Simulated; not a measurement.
The numbers below are computed, except where a source is named.
Isoelectronic series with 42 electrons, all held in the configuration [Kr] 4d6, which need not be the ground one along the series. Level of theory: Dirac Kohn-Sham, LDA (Slater exchange, Perdew-Wang correlation), spin-unpolarised, spherical densities, finite nucleus; open shells are shared between the two j in proportion to 2j + 1; Fermi nuclear charge, rms radius of each element as measured or else 0.836 A^(1/3) + 0.57 fm (a radial shooting solver on a logarithmic mesh with Libxc functionals). Total energies (hartree) and orbital eigenvalues (hartree):

ion    E (hartree)      4d5/2      4d3/2
Er26+  -12777.6399  -33.91549  -34.32522
Lu29+  -14152.0650  -40.68534  -41.21235
W32+   -15609.6146  -48.02803  -48.69521
Ir35+  -17152.9484  -55.94312  -56.77620
Hg38+  -18785.1452  -64.43054  -65.45831
Bi41+  -20509.7013  -73.49052  -74.74501
Rn44+  -22330.2408  -83.12360  -84.64032
Ac47+  -24251.9386  -93.33029  -95.14843
U50+   -26278.5994  -104.1116  -106.2743
Am53+  -28417.2113  -115.4683  -118.0227
Cf56+  -30674.7846  -127.4012  -130.3990
Md59+  -33057.5201  -139.9117  -143.4092
Rf62+  -35574.7963  -153.0006  -157.0590

Run times: 13 timed runs behind this needed 0.09 to 0.11 s of wall time each (median 0.1 s), on one thread (processor not recorded).
